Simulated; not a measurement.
The same path of CH5AlF2S (10 atoms, charge 0, multiplicity 1) was run twice with different band settings. Lost on the way: Al1–C2, H5–S6. Made: C2–H5.

The calculation used UKS PBE-D4/6-31G* in the program.

Relaxed end points:

```xyz
10
Properties=species:S:1:pos:R:3
Al -1.047 -0.010 -0.165
C 0.380 -1.327 -0.426
F -1.679 0.803 -1.494
F -2.076 -0.154 1.157
H 1.248 2.070 -0.113
S 0.214 2.031 0.768
H 0.900 -1.566 0.519
H -0.032 -2.275 -0.814
H 1.135 -0.982 -1.154
H 0.956 1.410 1.723
```

```xyz
10
Properties=species:S:1:pos:R:3
Al -1.070 0.770 0.067
C 0.864 -1.118 -0.551
F -1.461 0.799 -1.548
F -1.838 -0.319 1.073
H 1.263 -0.113 -0.313
S 0.061 2.435 0.931
H 1.673 -1.837 -0.353
H 0.018 -1.400 0.103
H 0.562 -1.165 -1.606
H -0.071 1.948 2.196
```

Common settings: movable images 7; climbing image yes; spring 5.0 eV/Å²; optimiser quadratic models (default); start path through a guess of the saddle point; iteration limit 60; end points relaxed.

| run | force threshold |
| --- | --- |
| 1 | 0.03 eV/Å |
| 2 | 0.2 eV/Å |

Question: What does each run give, and how far can it be trusted?

Answer: Run 1: converged after 23 iterations, highest image 0.647 eV above the first end. A vibrational analysis at the climbing image gives one clearly imaginary mode, 897i cm⁻¹: a first-order saddle point.
Run 2: converged after 8 iterations, highest image 0.656 eV above the first end. The threshold of 0.2 eV/Å is loose, so the images may lie well off the minimum-energy path. The order of the stationary point at the top wasn't checked.
The orbitals stay closed-shell, which can raise the energy where a bond breaks towards radicals; this wasn't checked here.

Wall-clock times: PBE-D4/6-31G* relaxation (2 runs, 10 atoms), 39 to 85 s each; PBE-D4/6-31G* vibrational analysis, 1.7 min; PBE-D4/6-31G* path search (2 runs, 10 atoms), 3.3 to 7.3 min each. They ran on 2 threads of Arm Neoverse V1. Launch command: `dft run input.yaml --threads 2 --pin off --max-ram 3072MiB --backend cpu --events-out ev --progress --plain --runs-dir out`. This isn't a like-for-like benchmark. The hosts were shared, so the times are rough. The program was a development build.
